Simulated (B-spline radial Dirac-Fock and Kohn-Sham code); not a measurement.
Internal conversion coefficients of Bh at 240 keV

Z = 107 (bohrium), transition energy 240 keV. These are calculated numbers from a radial finite-basis atomic code; the model is a Dirac-Hartree-Slater potential of the neutral atom with a Latter tail (no hole, which puts coefficients of high multipoles low close above an edge), finite nucleus with surface currents. Subshells that would emit electrons below 1 keV are left out.

The run's input, task.json:

```json
{"items": [{
  "Z": 107,
  "q": 0,
  "cfg": [[1, 0, 2], [2, 0, 2], [2, 1, 6], [3, 0, 2], [3, 1, 6], [3, 2, 10], [4, 0, 2], [4, 1, 6], [4, 2, 10], [4, 3, 14], [5, 0, 2], [5, 1, 6], [5, 2, 10], [5, 3, 14], [6, 0, 2], [6, 1, 6], [6, 2, 5], [7, 0, 2]],
  "A": 270,
  "rrms": 5.9733,
  "do": "conversion",
  "gamma": [240.0],
  "edges": {"K": 169848.57, "L1": 33858.15, "L2": 32959.16, "L3": 24494.35, "M1": 8979.95, "M2": 8538.05, "M3": 6507.88, "M4": 5802.91, "M5": 5435.11, "N1": 2505.92, "N2": 2291.13, "N3": 1720.78, "N4": 1381.06, "N5": 1284.08, "N6": 835.7, "N7": 807.5, "O1": 620.22, "O2": 526.19, "O3": 368.4, "O4": 229.86, "O5": 206.8, "P1": 103.26, "P2": 71.61}
}]}
```

Run with: `python xray2_run.py task.json out`

| subshell | electron energy (keV) | E3 | E4 | M2 | M4 | M5 |
| --- | --- | --- | --- | --- | --- | --- |
| K | 70.15 | 0.184 | 0.264 | 12.4 | 18.0 | 20.1 |
| L1 | 206.14 | 0.774 | 4.59 | 5.14 | 70.8 | 271 |
| L2 | 207.04 | 6.07 | 41.7 | 0.895 | 19.1 | 86.3 |
| L3 | 215.51 | 1.30 | 7.91 | 0.591 | 113 | 831 |
| M1 | 231.02 | 0.266 | 1.76 | 1.41 | 25.2 | 111 |
| M2 | 231.46 | 1.88 | 14.1 | 0.271 | 6.92 | 34.2 |
| M3 | 233.49 | 0.414 | 2.60 | 0.187 | 42.1 | 339 |
| M4 | 234.20 | 0.0144 | 0.674 | 0.00400 | 1.13 | 11.5 |
| M5 | 234.56 | 0.0169 | 0.403 | 0.000146 | 1.52 | 27.7 |
| N1 | 237.49 | 0.0835 | 0.568 | 0.418 | 7.98 | 36.3 |
| N2 | 237.71 | 0.562 | 4.30 | 0.0808 | 2.16 | 10.9 |
| N3 | 238.28 | 0.125 | 0.789 | 0.0560 | 13.2 | 109 |
| N4 | 238.62 | 0.00503 | 0.240 | 0.00140 | 0.409 | 4.22 |
| N5 | 238.72 | 0.00597 | 0.144 | 4.98e-05 | 0.549 | 10.2 |
| N6 | 239.16 | 1.73e-05 | 0.000184 | 6.02e-07 | 0.00200 | 0.0472 |
| N7 | 239.19 | 6.02e-06 | 0.000308 | 3.48e-07 | 0.000389 | 0.0343 |
| total |  | 12.0 | 82.0 | 21.7 | 331 | 1960 |

Task: For a pure E3 transition, what fraction of decays emits a photon?

Result: 1/(1 + α) = 0.0771 with the total α = 12.0; the total includes the outer subshells that are not listed.
